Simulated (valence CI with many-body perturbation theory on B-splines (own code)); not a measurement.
# Valence orbitals of Og⁶⁸⁺

Computed by configuration interaction combined with many-body perturbation theory (CI+MBPT): four valence electrons over a frozen Dirac-Fock core [Kr] 4d10, a basis of 7 s, 7 p, 7 d, 7 f, 4 g, 2 h functions for each j, with the one-electron correlation potential Σ1, the two-electron term Σ2, the three-electron term Σ3, Breit, model QED; selected CI, second order for the rest, scaled by the run's own slope (own B-spline code, finite nucleus).

The last digits are not significant, and no measured levels were compared; by estimate large intervals hold to a few tenths of a per cent, small ones and those within an open d or f shell to about a per cent. The list stops below the first excitations out of the core. The start configuration was taken from a lighter ion of the sequence.

These are the spectroscopic orbitals of the CI (the correlating ones are not listed), shaped by the core and the other valence electrons. h is the expectation value of the core's Dirac-Fock operator, without the valence repulsion; Σ1 is computed up to l = 3 at one energy for each symmetry, that of its lowest orbital but kept below the first core excitation, so for empty shells it is not the orbital's own correlation shift; Breit and QED include the response of the core.

```csv
Orbital,h (hartree),Σ1 (cm⁻¹),Breit (cm⁻¹),QED (cm⁻¹),⟨r⟩ (bohr)
5s1/2,-156.02,-24649,44038,27573,0.3548
6s1/2,-100.21,-8614,21539,13945,0.5535
7s1/2,-69.918,-4345,12219,8152,0.7936
5p1/2,-151.48,-25542,66391,7191,0.3537
6p1/2,-97.791,-9178,33867,3761,0.5540
7p1/2,-68.469,-4649,18888,2205,0.7978
5p3/2,-132.67,-15638,24605,7147,0.4074
6p3/2,-87.938,-6748,13343,3948,0.6182
7p3/2,-62.636,-3644,9643,2385,0.8738
5d3/2,-125.85,-17842,23010,-635,0.4032
6d3/2,-84.197,-7681,12816,-307,0.6196
7d3/2,-60.368,-4164,7807,-172,0.8809
5d5/2,-122.67,-16162,15664,433,0.4151
6d5/2,-82.47,-7033,8648,282,0.6336
7d5/2,-59.321,-3823,5399,185,0.8973
4f5/2,-188.75,-34207,22786,-4051,0.2062
5f5/2,-115.08,-18639,10445,-1439,0.3974
4f7/2,-186.44,-31879,10606,-2399,0.2105
5f7/2,-114.07,-17529,5175,-780,0.4019
5g7/2,-107.44,,1228,-679,0.3696
5g9/2,-107.07,,-878,-388,0.3719
```

Among the shells of the start configuration 4f4, Σ1 is largest in size for 4f5/2, where it is 0.083 % of h.

Lowest root of each symmetry, sizes in configuration state functions:

| J | Parity | Roots | Reference | Variational | Second order | Change by selected CI (cm⁻¹) | Change by second order (cm⁻¹) |
| --- | --- | --- | --- | --- | --- | --- | --- |
| 0 | even | 7 | 41 | 7459 | 14180 | -11279 | -1 |
| 1 | even | 8 | 90 | 17408 | 13243 | -7224 | -1 |
| 2 | even | 18 | 147 | 26490 | 19585 | -8628 | -1 |
| 3 | even | 14 | 153 | 26556 | 27693 | -7489 | -6 |
| 4 | even | 20 | 168 | 26868 | 18668 | -7178 | -5 |
| 5 | even | 15 | 142 | 26253 | 15758 | -6060 | -4 |
| 6 | even | 14 | 119 | 25695 | 9902 | -6502 | -2 |
| 7 | even | 8 | 78 | 21087 | 6208 | -6195 | -1 |
| 8 | even | 8 | 53 | 16199 | 3180 | -6171 | -1 |
| 9 | even | 2 | 26 | 8225 | 1995 | -5861 | -2 |
| 10 | even | 2 | 14 | 5540 | 709 | -6180 | -1 |
| 4 | odd | 1 | 98 | 10012 | 35425 | -7377 | -10 |
| 5 | odd | 1 | 86 | 9300 | 32842 | -8213 | -9 |

The calculation behind this needed 82 s (wall time) on one thread of Intel Xeon at 2.3 GHz. The host was shared, so the time is rough.
